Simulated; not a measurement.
Values are calculated unless marked as measured or tabulated.
Species: Pa IV. Configuration: [Xe] 4f14 5d10 5f2 6s1.5 6p6 7s0.5 (fractional occupations, a model configuration). Code: a radial shooting solver on a logarithmic mesh with Libxc functionals. Model: Dirac Kohn-Sham, BP86, spin-unpolarised, spherical densities, finite nucleus; open shells fill j = l - 1/2 first; Fermi nuclear charge, rms radius 5.6995 fm.

Normalised radial functions P(r) = r R(r) (large component), r in bohr:

| r | 5f5/2 | 6d3/2 | 7s1/2 |
|---|---|---|---|
| 0.001203 | 0.0000 | 0.0000 | 0.0324 |
| 0.001643 | 0.0000 | 0.0001 | 0.0389 |
| 0.002245 | 0.0000 | 0.0001 | 0.0457 |
| 0.003067 | 0.0000 | 0.0003 | 0.0521 |
| 0.004189 | 0.0000 | 0.0005 | 0.0568 |
| 0.005723 | 0.0000 | 0.0011 | 0.0578 |
| 0.007819 | 0.0001 | 0.0024 | 0.0520 |
| 0.01068 | 0.0002 | 0.0050 | 0.0363 |
| 0.01459 | 0.0005 | 0.0102 | 0.0084 |
| 0.01994 | 0.0014 | 0.0204 | -0.0301 |
| 0.02724 | 0.0039 | 0.0390 | -0.0691 |
| 0.03721 | 0.0104 | 0.0693 | -0.0873 |
| 0.05083 | 0.0267 | 0.1107 | -0.0586 |
| 0.06945 | 0.0627 | 0.1500 | 0.0229 |
| 0.09487 | 0.1322 | 0.1541 | 0.1088 |
| 0.1296 | 0.2415 | 0.0803 | 0.1020 |
| 0.1771 | 0.3651 | -0.0743 | -0.0376 |
| 0.2419 | 0.4235 | -0.2117 | -0.1673 |
| 0.3305 | 0.3102 | -0.1718 | -0.0734 |
| 0.4479 | -0.0049 | 0.0724 | 0.1717 |
| 0.6119 | -0.4393 | 0.3242 | 0.2160 |
| 0.8359 | -0.7821 | 0.2851 | -0.0969 |
| 1.142 | -0.8783 | -0.0886 | -0.3714 |
| 1.56 | -0.7430 | -0.5281 | -0.1806 |
| 2.131 | -0.4917 | -0.7274 | 0.3420 |
| 2.912 | -0.2470 | -0.5981 | 0.6670 |
| 3.978 | -0.0867 | -0.3101 | 0.5332 |
| 5.435 | -0.0182 | -0.0919 | 0.2133 |
| 7.425 | -0.0019 | -0.0134 | 0.0398 |
| 10.14 | -0.0001 | -0.0007 | 0.0028 |

5f5/2: eigenvalue -26.962 eV, 1 radial node at r = 0.446 bohr, <r> = 1.44 bohr, 90 % of the charge inside 2.30 bohr. 6d3/2 (empty): eigenvalue -23.797 eV, 3 radial nodes at r = 0.154, 0.415, 1.07 bohr, <r> = 2.50 bohr, 90 % of the charge inside 3.65 bohr. 7s1/2: eigenvalue -22.386 eV, 6 radial nodes at r = 0.0157, 0.0644, 0.165, 0.363, 0.773, 1.75 bohr, <r> = 3.28 bohr, 90 % of the charge inside 4.61 bohr.

Cost: the run behind this took 0.21 s of wall time on one thread (processor not recorded).
